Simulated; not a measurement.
`B/C=C(\C)O` + `N#CO` → `BOC#N` + `C=C(C)O`  (ligand exchange at a B–C bond)

Calculated with an electronic-structure code (gas phase, PBE0-D4/def2-TZVP geometries, no zero-point term in ΔE). CCSD(T)/CBS is the MP2 limit (def2-TZVPP, def2-QZVPP) plus CCSD(T) − MP2 in def2-TZVPP, frozen cores. This one scheme is used for every species. Functionals use def2-TZVPP. One conformer a species, not always the lowest.

```tsv
species	B2PLYP energy (Eh)
`B/C=C(\C)O`	-218.47597
`N#CO`	-168.59695
`BOC#N`	-194.05084
`C=C(C)O`	-193.05352
```

Task: Work out ΔE.

Result: ΔE = (-194.05084) + (-193.05352) − (-218.47597) − (-168.59695) = -0.03144 Eh = -19.7 kcal/mol. CCSD(T)/CBS gives -19.9 kcal/mol.

Largest T1 diagnostic among the species: 0.016.

In def2-TZVPP, CCSD(T) changes the Hartree–Fock value by +3.7 kcal/mol (the triples alone add +0.8 kcal/mol) and MP2 changes it by +4.2 kcal/mol. From PBE to PBE0 (25 % exact exchange), in def2-TZVPP and without D4, ΔE moves by −1.1 kcal/mol. The D4 term adds +0.8 kcal/mol with B3LYP and +0.4 kcal/mol with PBE0; it sums over pairs of atoms, weighted by their polarisabilities, and B3LYP, whose exchange is more repulsive, gets the larger term.

B3LYP here is the variant with VWN-RPA as its local correlation; programs differ in this.

Wall times of runs on species here (4 to 12 atoms): PBE0-D4/def2-TZVPP single point (4 runs), 0.85 to 2.6 s each; PBE0-D4/def2-TZVP vibrational analysis (3 runs), 22 to 61 s each. They ran on 2 to 4 threads of various AMD EPYC and Arm Neoverse processors. The hosts were shared with other jobs. The program was a development build.
